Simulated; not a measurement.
Born–Oppenheimer molecular dynamics of AlBCl$_{3}$H$_{3}$O (9 atoms, charge 0, multiplicity 1). It starts at the highest image of a converged band, a first-order saddle point between two minima.

All numbers below come from UKS B3LYP/6-31G.

```
ensemble                      : NVE (velocity Verlet)
time step                     : 0.5 fs
steps asked                   : 200
starting velocities drawn for : 100 K
seed                          : 9579
```

Frames 2.5 fs apart, positions in Å, forces in eV/Å.

Velocities at 70 fs (Å/ps):

```
Al -0.12 -2.28 -0.08
Cl -1.68 1.71 -0.05
H -2.99 -0.57 2.76
H 7.82 12.58 3.60
B 2.99 -1.19 1.67
O -1.27 -1.08 -1.16
Cl 0.93 1.18 -0.03
Cl 0.65 -0.15 -0.18
H -10.11 -17.74 5.52
```

```xyz
9
Properties=species:S:1:pos:R:3:forces:R:3 time_fs=70 energy_less_start_eV=0.020 T=77
Al 0.044 -1.529 0.329 -0.02 -0.22 0.05
Cl 1.927 -0.093 0.446 -0.06 0.18 0.09
H 0.149 -2.505 -0.919 -0.02 -0.05 -0.03
H -0.509 -1.806 1.786 0.00 -0.02 0.00
B 0.114 1.289 0.029 -0.12 -0.31 -0.45
O -0.702 0.106 -0.405 0.22 0.28 -0.38
Cl 0.624 2.438 -1.301 -0.14 -0.22 0.14
Cl -0.423 1.929 1.615 0.05 0.23 0.34
H -1.125 0.131 -1.288 0.08 0.13 0.24
9
Properties=species:S:1:pos:R:3:forces:R:3 time_fs=72.5 energy_less_start_eV=0.032 T=65
Al 0.043 -1.534 0.329 -0.02 -0.05 0.10
Cl 1.923 -0.089 0.446 -0.07 0.20 0.06
H 0.141 -2.509 -0.913 -0.02 -0.11 -0.08
H -0.489 -1.776 1.795 -0.03 -0.07 0.04
B 0.121 1.285 0.031 -0.19 -0.34 -0.64
O -0.704 0.104 -0.408 0.48 0.08 0.15
Cl 0.626 2.441 -1.301 -0.15 -0.26 0.18
Cl -0.421 1.929 1.615 0.04 0.22 0.35
H -1.149 0.093 -1.271 -0.05 0.33 -0.15
9
Properties=species:S:1:pos:R:3:forces:R:3 time_fs=75 energy_less_start_eV=0.041 T=55
Al 0.043 -1.540 0.329 -0.04 0.04 0.10
Cl 1.919 -0.084 0.446 -0.07 0.20 0.03
H 0.132 -2.519 -0.912 -0.02 -0.10 -0.06
H -0.472 -1.750 1.807 -0.04 -0.11 0.02
B 0.127 1.279 0.031 -0.23 -0.29 -0.67
O -0.705 0.102 -0.411 0.50 -0.07 0.21
Cl 0.628 2.443 -1.300 -0.15 -0.29 0.20
Cl -0.420 1.929 1.616 0.05 0.19 0.29
H -1.175 0.074 -1.260 -0.01 0.44 -0.14
9
Properties=species:S:1:pos:R:3:forces:R:3 time_fs=77.5 energy_less_start_eV=0.037 T=59
Al 0.043 -1.546 0.329 -0.07 0.04 0.06
Cl 1.914 -0.079 0.446 -0.07 0.19 0.00
H 0.122 -2.535 -0.914 -0.01 -0.04 0.03
H -0.457 -1.730 1.819 -0.04 -0.13 -0.03
B 0.132 1.272 0.026 -0.23 -0.18 -0.53
O -0.704 0.100 -0.414 0.31 -0.15 -0.11
Cl 0.629 2.445 -1.300 -0.15 -0.31 0.19
Cl -0.418 1.929 1.617 0.07 0.14 0.19
H -1.201 0.081 -1.256 0.19 0.44 0.19
9
Properties=species:S:1:pos:R:3:forces:R:3 time_fs=80 energy_less_start_eV=0.022 T=76
Al 0.042 -1.552 0.329 -0.10 0.01 0.01
Cl 1.910 -0.073 0.446 -0.08 0.18 -0.02
H 0.111 -2.553 -0.914 -0.01 0.02 0.12
H -0.444 -1.719 1.830 -0.03 -0.14 -0.08
B 0.135 1.264 0.019 -0.18 -0.05 -0.25
O -0.702 0.097 -0.416 0.37 -0.10 -0.05
Cl 0.631 2.447 -1.299 -0.16 -0.31 0.15
Cl -0.416 1.930 1.618 0.10 0.09 0.06
H -1.217 0.113 -1.244 0.08 0.30 0.06
9
Properties=species:S:1:pos:R:3:forces:R:3 time_fs=82.5 energy_less_start_eV=0.010 T=88
Al 0.041 -1.558 0.330 -0.13 0.00 -0.04
Cl 1.905 -0.068 0.446 -0.08 0.15 -0.05
H 0.100 -2.570 -0.907 0.01 0.05 0.14
H -0.433 -1.716 1.836 -0.04 -0.14 -0.10
B 0.138 1.255 0.010 -0.07 0.08 0.11
O -0.699 0.094 -0.419 0.46 0.01 0.04
Cl 0.632 2.447 -1.298 -0.17 -0.31 0.11
Cl -0.414 1.931 1.619 0.13 0.04 -0.08
H -1.229 0.163 -1.228 -0.11 0.11 -0.14
9
Properties=species:S:1:pos:R:3:forces:R:3 time_fs=85 energy_less_start_eV=0.010 T=89
Al 0.040 -1.564 0.330 -0.14 0.04 -0.05
Cl 1.900 -0.062 0.446 -0.08 0.13 -0.06
H 0.089 -2.585 -0.892 0.03 0.02 0.07
H -0.424 -1.721 1.837 -0.06 -0.12 -0.06
B 0.140 1.247 0.002 0.07 0.22 0.45
O -0.693 0.091 -0.421 0.20 0.18 -0.34
Cl 0.633 2.448 -1.296 -0.18 -0.30 0.05
Cl -0.411 1.932 1.620 0.14 -0.01 -0.19
H -1.245 0.219 -1.217 0.01 -0.15 0.13
9
Properties=species:S:1:pos:R:3:forces:R:3 time_fs=87.5 energy_less_start_eV=0.020 T=78
Al 0.038 -1.570 0.331 -0.14 0.11 -0.05
Cl 1.895 -0.055 0.446 -0.08 0.10 -0.07
H 0.080 -2.599 -0.874 0.05 -0.04 -0.03
H -0.419 -1.733 1.833 -0.08 -0.10 0.00
B 0.142 1.240 -0.004 0.22 0.32 0.69
O -0.687 0.088 -0.425 0.03 0.30 -0.51
Cl 0.633 2.447 -1.295 -0.18 -0.28 0.01
Cl -0.409 1.933 1.621 0.14 -0.04 -0.27
H -1.262 0.267 -1.199 0.04 -0.37 0.23
9
Properties=species:S:1:pos:R:3:forces:R:3 time_fs=90 energy_less_start_eV=0.025 T=73
Al 0.037 -1.575 0.331 -0.15 0.17 -0.04
Cl 1.890 -0.049 0.446 -0.08 0.06 -0.07
H 0.074 -2.615 -0.857 0.06 -0.08 -0.11
H -0.419 -1.752 1.831 -0.09 -0.07 0.04
B 0.146 1.235 -0.005 0.33 0.38 0.78
O -0.681 0.087 -0.431 0.20 0.23 -0.19
Cl 0.634 2.447 -1.293 -0.18 -0.26 -0.02
Cl -0.406 1.934 1.622 0.13 -0.06 -0.30
H -1.277 0.293 -1.170 -0.23 -0.38 -0.09
9
Properties=species:S:1:pos:R:3:forces:R:3 time_fs=92.5 energy_less_start_eV=0.016 T=83
Al 0.035 -1.580 0.331 -0.16 0.16 -0.07
Cl 1.885 -0.043 0.445 -0.09 0.03 -0.06
H 0.072 -2.635 -0.846 0.07 -0.04 -0.11
H -0.423 -1.774 1.830 -0.08 -0.03 0.03
B 0.152 1.232 -0.003 0.36 0.39 0.69
O -0.674 0.087 -0.437 0.17 0.11 -0.08
Cl 0.634 2.445 -1.292 -0.17 -0.23 -0.03
Cl -0.403 1.935 1.622 0.10 -0.06 -0.27
H -1.305 0.296 -1.145 -0.22 -0.34 -0.10
9
Properties=species:S:1:pos:R:3:forces:R:3 time_fs=95 energy_less_start_eV=-0.001 T=101
Al 0.032 -1.585 0.331 -0.17 0.11 -0.12
Cl 1.879 -0.036 0.445 -0.09 0.01 -0.04
H 0.074 -2.658 -0.841 0.07 0.05 -0.04
H -0.432 -1.799 1.831 -0.05 0.01 -0.03
B 0.160 1.231 0.003 0.30 0.35 0.45
O -0.667 0.087 -0.444 -0.12 -0.02 -0.20
Cl 0.633 2.444 -1.290 -0.14 -0.19 -0.02
Cl -0.400 1.935 1.621 0.06 -0.05 -0.20
H -1.344 0.280 -1.125 0.14 -0.27 0.20
9
Properties=species:S:1:pos:R:3:forces:R:3 time_fs=97.5 energy_less_start_eV=-0.010 T=111
Al 0.029 -1.589 0.330 -0.17 0.07 -0.17
Cl 1.874 -0.029 0.444 -0.08 -0.02 -0.01
H 0.081 -2.677 -0.839 0.07 0.14 0.03
H -0.445 -1.823 1.829 -0.02 0.05 -0.08
B 0.169 1.232 0.012 0.19 0.25 0.14
O -0.660 0.087 -0.452 -0.03 -0.28 0.09
Cl 0.633 2.442 -1.289 -0.11 -0.15 -0.02
Cl -0.396 1.936 1.620 0.02 -0.02 -0.10
H -1.376 0.248 -1.095 0.14 -0.04 0.12
```

Of the whole run (100 fs, mean temperature of the second half 73 K): The conserved energy stayed within 0.014 meV per atom of its start (net change 0.0071 meV per atom), so the integration is sound. A run of 0.1 ps of so small a system gives no equilibrium averages. The orbitals were unrestricted but ended closed-shell. Limits of this set-up: no polarisation functions.

Time of the run: 8 min on 2 threads of Intel(R) Xeon(R) 6975P-C (Granite Rapids), on a shared host, peak memory 0.32 GiB.
